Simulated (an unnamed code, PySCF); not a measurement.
C$_{5}$H$_{13}$AlO, triplet, at a GFN2-xTB geometry (such geometries of metal compounds can be far from the true shape) (a higher spin typed on purpose: for a closed-shell molecule this is an excited state), with bond 18-13 at 2.4 times its length. Base run: CASSCF(4,6)/STO-3G in PySCF.

Input for PySCF:
```python
from pyscf import gto, scf, mcscf
import numpy

mol = gto.Mole()
mol.atom = '''
    Al    0.753107    0.178107    1.267614
    C    -1.043511   -0.273915    2.427183
    H    -0.993539   -1.357799    2.449765
    H    -1.960946    0.055457    1.953262
    H    -0.937959    0.139421    3.421847
    C    -0.047664    2.202290    1.467361
    H     0.671812    2.755468    0.872268
    H    -0.006794    2.505438    2.505421
    H    -1.045307    2.311990    1.058041
    O     0.605477   -0.364737   -0.298832
    C     0.371206   -0.772625   -1.611221
    C     0.117333    0.443392   -2.501263
    C    -0.813268   -1.737071   -1.657570
    H     1.270382   -1.296086   -1.972303
    H    -0.771831    0.967166   -2.157159
    H    -0.023597    0.135480   -3.534409
    H     0.963659    1.124057   -2.444495
    H    -0.350429   -3.779758   -0.099976
    H    -1.709445   -1.230124   -1.306531
    H    -0.974794   -2.092199   -2.672395
'''
mol.basis = 'sto-3g'
mol.charge = 0
mol.spin = 2
mol.verbose = 4
mol.build()

mf = scf.ROHF(mol)
mf.kernel()
mc = mcscf.CASSCF(mf, 6, 4)
mc.fix_spin_(ss=2.0)
mc.kernel()
occ = numpy.linalg.eigvalsh(mc.fcisolver.make_rdm1(mc.ci, mc.ncas, mc.nelecas))[::-1]
ss = mc.fcisolver.spin_square(mc.ci, mc.ncas, mc.nelecas)[0]
print('natural occupations', occ.round(4), ' <S^2>', round(ss, 4))
```

Programs used: unnamed code, PySCF; a row that names a program was run with it.

Each row names what was changed in the base input (with any setting that the change needs).

```csv
change,ΔE vs base (kcal/mol),natural occupations,<S^2> of the state,outcome
base,0.000,1.92 1.00 1.00 0.08 0.00 0.00,2.00,converged
fix_spin_ = off,0.000,1.92 1.00 1.00 0.08 0.00 0.00,2.00,converged
orbitals = fixed (CASCI); correction = SC-NEVPT2,-191.5,1.98 1.00 1.00 0.01 0.01 0.00,2.00,converged
correction = SC-NEVPT2,-191.8,1.92 1.00 1.00 0.08 0.00 0.00,2.00,converged
state_average = 2 states,5.78,-,-,converged
code = unnamed,0.022,-,-,converged
solver = newton,5.67,1.95 1.00 1.00 0.05 0.01 0.00,2.00,converged
"active space = 10 electrons, 9 orbitals",?,?,2.00,converged
"active space = 4 electrons, 5 orbitals",0.212,1.92 1.00 1.00 0.08 0.00,2.00,converged
"active space = 8 electrons, 6 orbitals",0.032,2.00 2.00 1.92 1.00 1.00 0.08,2.00,converged
"active space = 8 electrons, 8 orbitals",-,-,-,not converged
```

Problem. What belongs in the gaps?

Solution. 
- active space = 10 electrons, 9 orbitals, ΔE vs base (kcal/mol): -25.78
- active space = 10 electrons, 9 orbitals, natural occupations: 2.00 1.98 1.96 1.91 1.00 1.00 0.10 0.04 0.02

Active orbitals are taken around the Fermi level unless the row says otherwise; CASSCF can end in different local minima, and two programs can end on different orbitals. State-averaged rows give the lowest state.

Open shells are given as the SCF converged; they aren't shown to be the lowest states, and a large step between rows can be another state.
